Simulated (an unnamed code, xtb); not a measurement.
Molecule: CH$_{3}$Be, charge 0, multiplicity 2. SMILES: [Be][CH3]

Atoms: Be1, C2, H3, H4, H5. Bonds: Be1-C2, C2-H3, C2-H4, C2-H5.

Optimised bond lengths (Å) and angles (degrees) at several levels: GFN1-xTB with xtb; HF/def2-TZVP with the unnamed code; SVWN5/def2-TZVP with the unnamed code; PBE/def2-TZVP with the unnamed code; B3LYP-D3(BJ)/def2-TZVP with the unnamed code; PBE0/def2-TZVP with the unnamed code; wB97X-V/def2-TZVP with the unnamed code.

```json
[
 {"coordinate": "Be1-C2", "GFN1-xTB": "1.753", "HF/def2-TZVP": "1.701", "SVWN5/def2-TZVP": "1.670", "PBE/def2-TZVP": "(withheld)", "B3LYP-D3(BJ)/def2-TZVP": "1.686", "PBE0/def2-TZVP": "1.686", "wB97X-V/def2-TZVP": "1.693"},
 {"coordinate": "C2-H3", "GFN1-xTB": "1.091", "HF/def2-TZVP": "1.089", "SVWN5/def2-TZVP": "1.104", "PBE/def2-TZVP": "(withheld)", "B3LYP-D3(BJ)/def2-TZVP": "1.095", "PBE0/def2-TZVP": "1.096", "wB97X-V/def2-TZVP": "1.097"},
 {"coordinate": "Be1-C2-H3", "GFN1-xTB": "113.4", "HF/def2-TZVP": "111.5", "SVWN5/def2-TZVP": "111.4", "PBE/def2-TZVP": "(withheld)", "B3LYP-D3(BJ)/def2-TZVP": "111.5", "PBE0/def2-TZVP": "111.4", "wB97X-V/def2-TZVP": "111.5"},
 {"coordinate": "H3-C2-H4", "GFN1-xTB": "105.2", "HF/def2-TZVP": "107.4", "SVWN5/def2-TZVP": "107.5", "PBE/def2-TZVP": "(withheld)", "B3LYP-D3(BJ)/def2-TZVP": "107.4", "PBE0/def2-TZVP": "107.5", "wB97X-V/def2-TZVP": "107.4"}
]
```

Complete the blanks.


- Be1-C2, PBE/def2-TZVP: 1.690
- C2-H3, PBE/def2-TZVP: 1.103
- Be1-C2-H3, PBE/def2-TZVP: 111.5
- H3-C2-H4, PBE/def2-TZVP: 107.4
